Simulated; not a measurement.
# Molecular dynamics of ClH5O3Si

input.yaml

```yaml
crystal:
  periodic: [false, false, false]
  atoms:
    - { symbol: Si, position_ang: [-0.0564, -0.3432, -0.0399] }
    - { symbol: H, position_ang: [1.3733, 0.6568, -0.7275] }
    - { symbol: O, position_ang: [0.6985, -1.719, -0.4237] }
    - { symbol: O, position_ang: [-0.0955, -0.3791, 1.5696] }
    - { symbol: O, position_ang: [-1.2544, -0.3649, -1.0984] }
    - { symbol: H, position_ang: [0.9851, 1.5321, -0.5311] }
    - { symbol: Cl, position_ang: [-0.5179, 2.1002, 0.182] }
    - { symbol: H, position_ang: [1.0768, -2.2678, 0.2576] }
    - { symbol: H, position_ang: [-0.4213, 0.3716, 2.0657] }
    - { symbol: H, position_ang: [-1.7883, 0.4134, -1.2542] }
magnetization:
  spin_polarized: true
basis:
  gaussian: { orbitals: STO-3G }
hamiltonian:
  xc: pbe0
md:
  timestep: 0.5
  n_steps: 150
  ensemble: nve
  temperature: 1000.0
  initial_velocities: maxwell_boltzmann
  seed: 975513
```

Run as:

```bash
$ dft run input.yaml --threads 1 --pin off --max-ram 2048MiB --backend cpu --events-out ev --progress --plain --runs-dir out
```

It starts from a rough guess of a transition structure, not a stationary point.

Output, in part (one step line in 3, the closing report, with atoms numbered from 0):

```
md step     0: t =     0.00 fs  T =  1000.0 K  F+E_penalty+E_count = -26294.95545585 eV  E_kin = 1.034080 eV  conserved = -26293.92137586 eV  (24 SCF iters)
md step     3: t =     1.50 fs  T =  1128.9 K  F+E_penalty+E_count = -26295.09255762 eV  E_kin = 1.167407 eV  conserved = -26293.92515102 eV  (28 SCF iters)
md step     6: t =     3.00 fs  T =  1381.4 K  F+E_penalty+E_count = -26295.35598847 eV  E_kin = 1.428501 eV  conserved = -26293.92748739 eV  (27 SCF iters)
md step     9: t =     4.50 fs  T =  1387.2 K  F+E_penalty+E_count = -26295.35987120 eV  E_kin = 1.434434 eV  conserved = -26293.92543729 eV  (27 SCF iters)
md step    12: t =     6.00 fs  T =  1735.9 K  F+E_penalty+E_count = -26295.72371607 eV  E_kin = 1.795056 eV  conserved = -26293.92866032 eV  (28 SCF iters)
md step    15: t =     7.50 fs  T =  2055.8 K  F+E_penalty+E_count = -26296.05466615 eV  E_kin = 2.125854 eV  conserved = -26293.92881175 eV  (27 SCF iters)
md step    18: t =     9.00 fs  T =  2085.8 K  F+E_penalty+E_count = -26296.07855223 eV  E_kin = 2.156869 eV  conserved = -26293.92168373 eV  (28 SCF iters)
md step    21: t =    10.50 fs  T =  2514.9 K  F+E_penalty+E_count = -26296.53500815 eV  E_kin = 2.600576 eV  conserved = -26293.93443211 eV  (28 SCF iters)
md step    24: t =    12.00 fs  T =  2283.3 K  F+E_penalty+E_count = -26296.27837434 eV  E_kin = 2.361072 eV  conserved = -26293.91730201 eV  (28 SCF iters)
md step    27: t =    13.50 fs  T =  2532.0 K  F+E_penalty+E_count = -26296.55303500 eV  E_kin = 2.618287 eV  conserved = -26293.93474761 eV  (29 SCF iters)
md step    30: t =    15.00 fs  T =  2462.1 K  F+E_penalty+E_count = -26296.46992306 eV  E_kin = 2.546008 eV  conserved = -26293.92391509 eV  (29 SCF iters)
md step    33: t =    16.50 fs  T =  2595.8 K  F+E_penalty+E_count = -26296.60984764 eV  E_kin = 2.684224 eV  conserved = -26293.92562405 eV  (28 SCF iters)
md step    36: t =    18.00 fs  T =  2701.3 K  F+E_penalty+E_count = -26296.72611199 eV  E_kin = 2.793397 eV  conserved = -26293.93271484 eV  (26 SCF iters)
md step    39: t =    19.50 fs  T =  2697.2 K  F+E_penalty+E_count = -26296.72235939 eV  E_kin = 2.789154 eV  conserved = -26293.93320500 eV  (29 SCF iters)
md step    42: t =    21.00 fs  T =  2436.6 K  F+E_penalty+E_count = -26296.44568127 eV  E_kin = 2.519659 eV  conserved = -26293.92602182 eV  (29 SCF iters)
md step    45: t =    22.50 fs  T =  2116.4 K  F+E_penalty+E_count = -26296.10899435 eV  E_kin = 2.188492 eV  conserved = -26293.92050217 eV  (29 SCF iters)
md step    48: t =    24.00 fs  T =  2326.9 K  F+E_penalty+E_count = -26296.34413894 eV  E_kin = 2.406168 eV  conserved = -26293.93797082 eV  (31 SCF iters)
md step    51: t =    25.50 fs  T =  1884.8 K  F+E_penalty+E_count = -26295.86442193 eV  E_kin = 1.949082 eV  conserved = -26293.91534018 eV  (31 SCF iters)
md step    54: t =    27.00 fs  T =  2057.5 K  F+E_penalty+E_count = -26296.05933730 eV  E_kin = 2.127652 eV  conserved = -26293.93168542 eV  (27 SCF iters)
md step    57: t =    28.50 fs  T =  1940.6 K  F+E_penalty+E_count = -26295.92978728 eV  E_kin = 2.006748 eV  conserved = -26293.92303932 eV  (31 SCF iters)
md step    60: t =    30.00 fs  T =  2163.6 K  F+E_penalty+E_count = -26296.16565484 eV  E_kin = 2.237314 eV  conserved = -26293.92834096 eV  (31 SCF iters)
md step    63: t =    31.50 fs  T =  2190.4 K  F+E_penalty+E_count = -26296.18713815 eV  E_kin = 2.265061 eV  conserved = -26293.92207666 eV  (30 SCF iters)
md step    66: t =    33.00 fs  T =  2584.5 K  F+E_penalty+E_count = -26296.61162810 eV  E_kin = 2.672547 eV  conserved = -26293.93908061 eV  (30 SCF iters)
md step    69: t =    34.50 fs  T =  2380.7 K  F+E_penalty+E_count = -26296.38518466 eV  E_kin = 2.461786 eV  conserved = -26293.92339900 eV  (29 SCF iters)
md step    72: t =    36.00 fs  T =  2345.9 K  F+E_penalty+E_count = -26296.35059468 eV  E_kin = 2.425825 eV  conserved = -26293.92476983 eV  (27 SCF iters)
md step    75: t =    37.50 fs  T =  2363.8 K  F+E_penalty+E_count = -26296.38130915 eV  E_kin = 2.444342 eV  conserved = -26293.93696732 eV  (30 SCF iters)
md step    78: t =    39.00 fs  T =  2007.5 K  F+E_penalty+E_count = -26295.99934385 eV  E_kin = 2.075947 eV  conserved = -26293.92339661 eV  (30 SCF iters)
md step    81: t =    40.50 fs  T =  2089.5 K  F+E_penalty+E_count = -26296.08890710 eV  E_kin = 2.160703 eV  conserved = -26293.92820437 eV  (31 SCF iters)
md step    84: t =    42.00 fs  T =  1977.1 K  F+E_penalty+E_count = -26295.96708089 eV  E_kin = 2.044448 eV  conserved = -26293.92263274 eV  (30 SCF iters)
md step    87: t =    43.50 fs  T =  2251.1 K  F+E_penalty+E_count = -26296.26062625 eV  E_kin = 2.327803 eV  conserved = -26293.93282292 eV  (28 SCF iters)
md step    90: t =    45.00 fs  T =  2177.6 K  F+E_penalty+E_count = -26296.16882033 eV  E_kin = 2.251764 eV  conserved = -26293.91705681 eV  (28 SCF iters)
md step    93: t =    46.50 fs  T =  2477.4 K  F+E_penalty+E_count = -26296.49821074 eV  E_kin = 2.561838 eV  conserved = -26293.93637277 eV  (28 SCF iters)
md step    96: t =    48.00 fs  T =  2173.0 K  F+E_penalty+E_count = -26296.16707257 eV  E_kin = 2.247088 eV  conserved = -26293.91998465 eV  (28 SCF iters)
md step    99: t =    49.50 fs  T =  2461.1 K  F+E_penalty+E_count = -26296.47390023 eV  E_kin = 2.544976 eV  conserved = -26293.92892459 eV  (29 SCF iters)
md step   102: t =    51.00 fs  T =  2436.2 K  F+E_penalty+E_count = -26296.44864268 eV  E_kin = 2.519249 eV  conserved = -26293.92939409 eV  (28 SCF iters)
md step   105: t =    52.50 fs  T =  2414.1 K  F+E_penalty+E_count = -26296.42917675 eV  E_kin = 2.496322 eV  conserved = -26293.93285483 eV  (29 SCF iters)
md step   108: t =    54.00 fs  T =  2362.9 K  F+E_penalty+E_count = -26296.36975437 eV  E_kin = 2.443417 eV  conserved = -26293.92633781 eV  (30 SCF iters)
md step   111: t =    55.50 fs  T =  2246.2 K  F+E_penalty+E_count = -26296.24537385 eV  E_kin = 2.322802 eV  conserved = -26293.92257187 eV  (30 SCF iters)
md step   114: t =    57.00 fs  T =  2415.1 K  F+E_penalty+E_count = -26296.43199264 eV  E_kin = 2.497426 eV  conserved = -26293.93456669 eV  (29 SCF iters)
md step   117: t =    58.50 fs  T =  2380.5 K  F+E_penalty+E_count = -26296.38335823 eV  E_kin = 2.461657 eV  conserved = -26293.92170118 eV  (28 SCF iters)
md step   120: t =    60.00 fs  T =  2591.3 K  F+E_penalty+E_count = -26296.61046059 eV  E_kin = 2.679618 eV  conserved = -26293.93084261 eV  (28 SCF iters)
md step   123: t =    61.50 fs  T =  2408.7 K  F+E_penalty+E_count = -26296.41046226 eV  E_kin = 2.490747 eV  conserved = -26293.91971490 eV  (29 SCF iters)
md step   126: t =    63.00 fs  T =  2809.7 K  F+E_penalty+E_count = -26296.84006316 eV  E_kin = 2.905494 eV  conserved = -26293.93456896 eV  (28 SCF iters)
md step   129: t =    64.50 fs  T =  2544.6 K  F+E_penalty+E_count = -26296.54791396 eV  E_kin = 2.631363 eV  conserved = -26293.91655069 eV  (26 SCF iters)
md step   132: t =    66.00 fs  T =  2829.9 K  F+E_penalty+E_count = -26296.86096789 eV  E_kin = 2.926311 eV  conserved = -26293.93465676 eV  (28 SCF iters)
md step   135: t =    67.50 fs  T =  2833.8 K  F+E_penalty+E_count = -26296.85451841 eV  E_kin = 2.930359 eV  conserved = -26293.92415895 eV  (28 SCF iters)
md step   138: t =    69.00 fs  T =  2993.6 K  F+E_penalty+E_count = -26297.02140158 eV  E_kin = 3.095597 eV  conserved = -26293.92580493 eV  (28 SCF iters)
md step   141: t =    70.50 fs  T =  3102.5 K  F+E_penalty+E_count = -26297.13990104 eV  E_kin = 3.208239 eV  conserved = -26293.93166179 eV  (28 SCF iters)
md step   144: t =    72.00 fs  T =  3194.4 K  F+E_penalty+E_count = -26297.23701191 eV  E_kin = 3.303275 eV  conserved = -26293.93373700 eV  (28 SCF iters)
md step   147: t =    73.50 fs  T =  3030.7 K  F+E_penalty+E_count = -26297.05959017 eV  E_kin = 3.133953 eV  conserved = -26293.92563764 eV  (28 SCF iters)
md step   150: t =    75.00 fs  T =  2829.6 K  F+E_penalty+E_count = -26296.84714079 eV  E_kin = 2.925995 eV  conserved = -26293.92114579 eV  (27 SCF iters)
Total energy: -26296.84716370 eV, -966.3913086229 hartree
Atom 0 at    -0.324274    -0.246962     0.035146 Å, force    -4.157530     1.498007     1.084204 eV/Å
Atom 1 at     7.250032     1.630507    -3.814588 Å, force     4.012564    -0.606266     0.313081 eV/Å
Atom 2 at     0.843674    -1.227090    -0.466056 Å, force     3.060389    -1.927135    -0.185180 eV/Å
Atom 3 at    -0.249472    -0.558098     1.786834 Å, force    -2.407786     2.181663    -1.537202 eV/Å
Atom 4 at    -1.570618    -0.669372    -1.248242 Å, force     0.642729     1.486332     2.079811 eV/Å
Atom 5 at     8.082660     1.504668    -3.749618 Å, force    -4.012609     0.606279    -0.313063 eV/Å
Atom 6 at    -0.505835     1.988729     0.286013 Å, force     0.298144    -1.363572    -0.632341 eV/Å
Atom 7 at     1.417259    -1.547864     0.345122 Å, force    -1.000648     0.857988    -1.195675 eV/Å
Atom 8 at    -0.923830     0.231900     2.072774 Å, force     1.665754    -1.883278    -0.033308 eV/Å
Atom 9 at    -2.402605    -0.008170    -1.189477 Å, force     1.898993    -0.850019     0.419673 eV/Å
Dipole moment:    -0.098022    -0.392443     0.164003 e Å
```

The run went to its last step. The conserved energy stayed within 1.8 meV per atom of its start (net change 0.023 meV per atom), so the integration is sound. The system heated up, since it started high on the potential surface and ran downhill. A run of 0.075 ps of so small a system gives no equilibrium averages. The orbitals stay closed-shell, which can raise the energy where a bond breaks towards radicals; this wasn't checked here. Limits of this set-up: minimal basis.

The step under study would form Si1–Cl7, H2–H6 and break Si1–H2, H6–Cl7. These pairs go: Si1–Cl7 2.50 → 2.26 Å, H2–H6 0.98 → 0.84 Å, Si1–H2 1.88 → 8.70 Å, H6–Cl7 1.76 → 9.50 Å. In the last frame they stand as after the step (other bonds may differ from the relaxed reactants and products). It ends as ClH3O3Si + H2. Pairs count as bonded within 1.25 times the sum of covalent radii (0.12 Å more for H–H).

Last frame:

```xyz
10
Properties=species:S:1:pos:R:3
Si -0.324 -0.247 0.035
H 7.250 1.631 -3.815
O 0.844 -1.227 -0.466
O -0.249 -0.558 1.787
O -1.571 -0.669 -1.248
H 8.083 1.505 -3.750
Cl -0.506 1.989 0.286
H 1.417 -1.548 0.345
H -0.924 0.232 2.073
H -2.403 -0.008 -1.190
```

Time of the run: 19 min on 1 CPU thread of a shared host.
